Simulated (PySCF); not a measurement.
boron oxyfluoride (BFO), singlet, geometry from GFN2-xTB. Base run: DF-M062X/def2-TZVPD (PySCF).

Here is a job for PySCF.
```python
from pyscf import gto, scf, dft
import numpy

mol = gto.M(
    atom='''
F    -0.000000   -0.000000   -1.189254
B     0.000000    0.000000    0.092502
O     0.000000    0.000000    1.280097
''',
    basis='def2-tzvpd',
    charge=0,
    spin=0,
    verbose=4,
)
print('smallest overlap eigenvalue', numpy.linalg.eigvalsh(mol.intor('int1e_ovlp'))[0])

mf = dft.RKS(mol)
mf.xc = 'm062x'
mf = mf.density_fit(auxbasis='def2-universal-jkfit')
mf.kernel()
mf.analyze()
```

Each row names what was changed in the base input (with any setting that the change needs). In the `remove_linear_dep_` rows, `lindep` is set to the same value as `threshold`.

```
change                               ΔE vs base (mEh)  basis functions  orbitals kept  dipole (D)  SCF cycles        outcome
-----------------------------------  ----------------  ---------------  -------------  ----------  ----------  -------------
base                                            0.000              117            117        2.13           9      converged
remove_linear_dep_ threshold = 1e-4                 -              117              -           -          50  not converged
remove_linear_dep_ threshold = 1e-2                 -              117              -           -          50  not converged
remove_linear_dep_ threshold = 1e-3                 -              117              -           -          50  not converged
cart = on                                         ___              ___            ___         ___          10      converged
remove_linear_dep_ threshold = 1e-8             0.000              117            117        2.13           9      converged
remove_linear_dep_ threshold = 1e-5             0.000              117            117        2.13           9      converged
remove_linear_dep_ threshold = 1e-6             0.000              117            117        2.13           9      converged
```

### Question
Complete the blanks.

### Answer

- cart = on, ΔE vs base (mEh): -2.396
- cart = on, basis functions: 135
- cart = on, orbitals kept: 135
- cart = on, dipole (D): 2.14
